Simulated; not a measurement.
The fermium ion Fm79+, configuration [Ar] 3d3.

Calculated with a radial shooting solver on a logarithmic mesh with Libxc functionals: scalar-relativistic Kohn-Sham, PBE, spin-unpolarised, spherical densities, point nucleus.

Energy parts (eV):
total: -739512.54
kinetic: 949659.27
electron-nucleus: -1754324.46
Hartree: 73123.07
exchange-correlation: -7970.41

Orbitals (lengths in bohr, moments of r in powers of bohr):
1s: occ. 2; eigenvalue (eV) -149811.3; <r^4> 1.226e-07
2s: occ. 2; eigenvalue (eV) -34285.47; <r^4> 0.00001566
2p: occ. 6; eigenvalue (eV) -28808.46; <r^4> 0.00001558
3s: occ. 2; eigenvalue (eV) -13143.83; <r^4> 0.0004696
3p: occ. 6; eigenvalue (eV) -11600.31; <r^4> 0.0005658
3d: occ. 3; eigenvalue (eV) -10606.06; <r^4> 0.0004017

The highest occupied level is 3d at -10606.1 eV. For comparison, the ionisation energy in NIST's Atomic Spectra Database is 10860 eV (theoretical). In exact Kohn-Sham theory the highest level is minus the ionisation energy, but local and semilocal functionals leave it too shallow, through self-interaction and a potential that decays too fast; potentials with the right tail come closer. The density falls to 0.001 e/bohr^3 at r = 0.44 bohr. Summed over all electrons, <r^2> = 0.2207 bohr^2, which gives a Langevin (diamagnetic) susceptibility term of -0.175 x 10^-6 cm^3/mol.

Beside tabulated values, note that spin-unpolarised runs miss the spin-polarisation part of the exchange energy of open shells, and scalar-relativistic runs lack spin-orbit coupling.

Time and hardware: the calculation behind this needed 0.08 s of wall time on one thread (processor not recorded).
